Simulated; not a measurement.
All-electron atom: Rf3+ in [Rn] 5f12 7s1 7p2 (not the ground configuration).

Method: Dirac Kohn-Sham, PBE, spin-unpolarised, spherical densities, finite nucleus; open shells are shared between the two j in proportion to 2j + 1; Fermi nuclear charge, rms radius 5.95 fm (estimated from 0.836 A^(1/3) + 0.57 fm); computed with a radial shooting solver on a logarithmic mesh with Libxc functionals.

Energy parts (hartree):
part                        energy
total                  -38708.9518
kinetic                 51353.2789
electron-nucleus      -103424.5798
Hartree                 13965.9102
exchange-correlation     -603.5612

Orbitals (lengths in bohr, moments of r in powers of bohr; <r^-3> diverges for s and p1/2; r(max) is where P^2 peaks; r(90%) holds 90 % of the orbital's charge):
orbital      occ.  eigenvalue (hartree)   <1/r>  r(90%)  <r^-3>    r(max)  small-component weight
1s1/2           2             -5775.925   155.8  0.0212       -  0.006357                1.71e-01
2s1/2           2             -1134.662   40.68  0.0741       -   0.03978                4.13e-02
2p1/2           2             -1101.236   40.87  0.0632       -   0.02712                4.17e-02
2p3/2           4             -836.9598   26.31  0.0792   55710   0.03777                3.32e-02
3s1/2           2             -298.6114   14.53   0.180       -    0.1133                1.44e-02
3p1/2           2             -282.7503   14.48   0.172       -    0.1039                1.44e-02
3p3/2           4             -219.9467   10.61   0.202   14610    0.1247                1.19e-02
3d3/2           4             -195.0668   10.51   0.179    2631   0.09487                1.18e-02
3d5/2           6             -183.4009   9.848   0.187    1864    0.1002                1.12e-02
4s1/2           2             -82.71822   6.223   0.374       -    0.2510                5.49e-03
4p1/2           2             -75.19061   6.126   0.374       -    0.2457                5.40e-03
4p3/2           4             -57.84135   4.803   0.429    4123    0.2845                4.42e-03
4d3/2           4             -46.02474   4.633   0.429   715.7    0.2708                4.20e-03
4d5/2           6             -43.02255   4.397   0.444   490.7    0.2813                3.98e-03
4f5/2           6             -27.45971   4.169   0.432   129.7    0.2329                3.63e-03
4f7/2           8             -26.60642   4.081   0.440   119.1    0.2373                3.55e-03
5s1/2           2             -20.99079   2.847   0.740       -    0.5064                1.97e-03
5p1/2           2             -17.78753   2.739   0.764       -    0.5144                1.86e-03
5p3/2           4             -13.12333   2.229   0.881    1102    0.5900                1.48e-03
5d3/2           4              -8.43488   2.016   0.969   167.5    0.6186                1.26e-03
5d5/2           6              -7.74811   1.920    1.01   112.5    0.6414                1.17e-03
5f5/2     5.14286              -2.44131   1.485    1.35   18.98    0.7267                7.43e-04
5f7/2     6.85714              -2.32159   1.447    1.39   17.04    0.7411                7.12e-04
6s1/2           2              -4.46965   1.227    1.57       -     1.037                5.25e-04
6p1/2           2              -3.42478   1.117    1.72       -     1.105                4.45e-04
6p3/2           4              -2.56138  0.9093    2.04   194.6     1.296                3.21e-04
7s1/2           1              -1.24096  0.5119    3.53       -     2.325                1.12e-04
7p1/2    0.666667              -0.97712  0.4491    4.00       -     2.627                8.84e-05
7p3/2     1.33333              -0.82621  0.3890    4.56   36.30     3.034                7.09e-05

The highest occupied level is 7p3/2 at -22.482 eV. Summed over all electrons, <r^2> = 66.65 bohr^2, which gives a Langevin (diamagnetic) susceptibility term of -52.8 x 10^-6 cm^3/mol. The density falls to 0.001 e/bohr^3 at r = 4.56 bohr.

Cost: the run behind this took 0.2 s on one thread (processor not recorded).
